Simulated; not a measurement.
```yaml
crystal:
  periodic: [false, false, false]
  atoms:
    - {symbol: C, position_ang: [2.428865, 0.901721, -0.475872]}
    - {symbol: C, position_ang: [-0.307734, 2.441079, -0.485666]}
    - {symbol: C, position_ang: [-0.292430, -0.712674, -0.487699]}
    - {symbol: C, position_ang: [-0.770997, -1.042649, 0.796996]}
    - {symbol: C, position_ang: [-1.478087, -2.252361, 0.840231]}
    - {symbol: Ga, position_ang: [0.611819, 0.873117, -0.505145]}
    - {symbol: H, position_ang: [2.817971, 0.073813, -0.041373]}
    - {symbol: H, position_ang: [2.790528, 1.721660, -0.003897]}
    - {symbol: H, position_ang: [2.775521, 0.929947, -1.430123]}
    - {symbol: H, position_ang: [-0.361770, 2.780685, 0.470159]}
    - {symbol: H, position_ang: [-1.255568, 2.343772, -0.827503]}
    - {symbol: H, position_ang: [0.163098, 3.158176, -1.024621]}
    - {symbol: H, position_ang: [0.309504, -1.456451, -0.828550]}
    - {symbol: H, position_ang: [-1.075553, -0.656104, -1.133401]}
    - {symbol: H, position_ang: [-1.370591, -0.298379, 1.144674]}
    - {symbol: H, position_ang: [0.004043, -1.093659, 1.453972]}
    - {symbol: H, position_ang: [-0.895860, -3.024245, 0.534470]}
    - {symbol: H, position_ang: [-1.806933, -2.465028, 1.775437]}
    - {symbol: H, position_ang: [-2.285861, -2.222430, 0.227902]}
basis:
  gaussian: {orbitals: def2-SVP}
total_charge: 1
magnetization: {spin_polarized: true, initial_magnetization: 1}
hamiltonian: {xc: {name: SPW92}, pseudopotentials: {relativity: none}}
scf: {omitted_lower_state_checks: [starts]}
output: {forces: true}
```

```sh
$ dft run in.yaml --threads 4 --pin off --events-out ev --progress --plain --max-ram 4787MiB
```

It prints (some lines left out):

```
Functional definition: SPW92
  name "SPW92"
  cite "Dirac, Proc. Camb. Phil. Soc. 26, 376 (1930) doi:10.1017/S0305004100016108"
  cite "Slater, Phys. Rev. 81, 385 (1951) doi:10.1103/PhysRev.81.385"
  cite "Perdew & Wang, Phys. Rev. B 45, 13244 (1992) doi:10.1103/PhysRevB.45.13244"
  exchange = slater_x
  correlation = pw_c
these checks for a lower state are left out or cut short: starts
1899 factors; their error is unknown
mean field evaluation 1: about -57577.9257 eV, gradient 9.4e1 eV
mean field evaluation 2: about -57437.8699 eV, gradient 1.7e2 eV
mean field evaluation 4: about -57615.4020 eV, gradient 2.3e1 eV
mean field evaluation 8: about -57617.2881 eV, gradient 1.1e1 eV
mean field evaluation 16: about -57616.9614 eV, gradient 1.2e1 eV
mean field -57618.24957681 eV, -2117.4316168955 hartree, gradient 1.9e-5 eV, S^2 0.750932; 0 other end points of the search recorded, 0 dependent functions left out
the calculation of the forces begins
reference -57618.24962134 eV, -2117.4316185321 hartree; 37, 36 occupied and 130, 131 virtual orbitals, 1899 factors
Total energy: -57618.24962134 eV, -2117.4316185321 hartree
Atom 0 at     2.428865     0.901721    -0.475872 Å, force    -1.543579    -1.276930     0.099064 eV/Å
Atom 1 at    -0.307734     2.441079    -0.485666 Å, force    -0.234725    -2.060353    -0.166040 eV/Å
Atom 2 at    -0.292430    -0.712674    -0.487699 Å, force    -0.981187    -1.603798     0.813264 eV/Å
Atom 3 at    -0.770997    -1.042649     0.796996 Å, force     1.169877     2.093420     0.058634 eV/Å
Atom 4 at    -1.478087    -2.252361     0.840231 Å, force    -0.212170    -0.718682    -0.826155 eV/Å
Atom 5 at     0.611819     0.873117    -0.505145 Å, force     1.290253     2.455147    -0.121660 eV/Å
Atom 6 at     2.817971     0.073813    -0.041373 Å, force     1.813902    -3.317395     1.712631 eV/Å
Atom 7 at     2.790528     1.721660    -0.003897 Å, force     0.999039     3.577538     2.179496 eV/Å
Atom 8 at     2.775521     0.929947    -1.430123 Å, force     1.231424    -0.001713    -3.961361 eV/Å
Atom 9 at    -0.361770     2.780685     0.470159 Å, force    -0.200829     1.136322     3.998572 eV/Å
Atom 10 at    -1.255568     2.343772    -0.827503 Å, force    -3.936307    -0.132177    -1.356257 eV/Å
Atom 11 at     0.163098     3.158176    -1.024621 Å, force     2.261550     2.649463    -2.485245 eV/Å
Atom 12 at     0.309504    -1.456451    -0.828550 Å, force     3.099235    -2.554074    -1.538896 eV/Å
Atom 13 at    -1.075553    -0.656104    -1.133401 Å, force    -3.013476     1.040105    -2.898381 eV/Å
Atom 14 at    -1.370591    -0.298379     1.144674 Å, force    -2.506533     2.951592     1.485678 eV/Å
Atom 15 at     0.004043    -1.093659     1.453972 Å, force     3.087498    -0.300162     2.747312 eV/Å
Atom 16 at    -0.895860    -3.024245     0.534470 Å, force     2.236493    -3.245572    -1.187820 eV/Å
Atom 17 at    -1.806933    -2.465028     1.775437 Å, force    -1.236450    -0.672296     3.870219 eV/Å
Atom 18 at    -2.285861    -2.222430     0.227902 Å, force    -3.324014    -0.020435    -2.423054 eV/Å
Dipole moment:    -0.075287    -0.154777     0.005420 e Å
Checks for a lower state left out: starts
```

Hardware: 4 threads of Arm Neoverse V2 on a shared host. Wall time 3.1 s.

The dipole of an ion depends on the origin.
